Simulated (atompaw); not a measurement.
**Logarithmic derivatives: Pa, PAW (atompaw)**

atompaw 4.2.0.5 input, output lines left out:

```
Pa 91
GGA-PBE scalarrelativistic loggrid 2001 logderivrange -5 5 251
7 7 6 5 0 0
7 1 0
6 2 1
5 3 2
0 0 0
c
c
c
c
c
v
v
c
c
c
c
v
v
c
c
c
v
c
v
3
3.00 2.70 2.05 2.75
n
n
y
2.15
n
y
0.55
n
custom polynom vanderbiltortho sinc
4 0.5 ultrasoft
2.30
2.80
2.70
3.00
3.00
3.00
1.45
3.00
```

The phase is arctan(r·u′/u) with u = r·R(r), unwrapped; energies in Ry, scanned from -5 to 5 Ry. A pole is an energy at which the radial function vanishes at the test radius. The pseudo phase is shifted by a multiple of π to meet the all-electron one at the reference energy, and phase errors are pseudo minus all-electron; the curves can meet again beyond the range given. Levels narrower than the energy grid can be missing from the lists of poles.

| channel | radius (bohr) | reference energy (Ry) | poles, all-electron | poles, pseudo | unbroken range about the reference energy with phases within 0.05 rad | phase error 1 Ry above the reference energy (rad) |
| --- | --- | --- | --- | --- | --- | --- |
| s | 3.01 | -0.31 | -3.29, 2.65 | -3.29, 1.20, 3.00 | below 0.8 | -0.037 |
| p | 3.01 | -0.09 | -1.37, 4.44 | -1.37, 2.70 | below 1.0 | -0.027 |
| d | 3.01 | -0.17 | 0.94 | 0.94 | below 3.6 | -0.000 |
| f | 3.01 | -0.17 | -0.02, 4.03 | -0.02, 2.54 | below 1.2 | -0.002 |

Phases in the f channel:

```
E (Ry)  all-electron  pseudo
 -5.00         1.428   1.425
 -4.76         1.424   1.421
 -4.52         1.421   1.418
 -4.28         1.417   1.414
 -4.04         1.413   1.410
 -3.80         1.408   1.405
 -3.56         1.403   1.400
 -3.32         1.398   1.394
 -3.08         1.392   1.388
 -2.84         1.385   1.381
 -2.60         1.378   1.374
 -2.36         1.369   1.365
 -2.12         1.359   1.355
 -1.88         1.347   1.343
 -1.64         1.333   1.328
 -1.40         1.315   1.310
 -1.16         1.290   1.286
 -0.92         1.254   1.249
 -0.68         1.189   1.184
 -0.44         1.004   1.000
 -0.20        -0.848  -0.849
  0.04        -1.643  -1.643
  0.28        -1.776  -1.777
  0.52        -1.857  -1.857
  0.76        -1.937  -1.938
  1.00        -2.041  -2.049
  1.24        -2.202  -2.244
  1.48        -2.494  -2.701
  1.72        -3.047  -3.649
  1.96        -3.716  -4.280
  2.20        -4.128  -4.537
  2.44        -4.340  -4.673
  2.68        -4.461  -4.765
  2.92        -4.539  -4.842
  3.16        -4.593  -4.918
  3.40        -4.635  -5.004
  3.64        -4.668  -5.116
  3.88        -4.696  -5.278
  4.12        -4.721  -5.541
  4.36        -4.744  -5.974
  4.60        -4.767  -6.524
  4.84        -4.790  -6.956
```

Run time: the atompaw run behind this took 11 s (wall time) on one thread (processor not recorded).
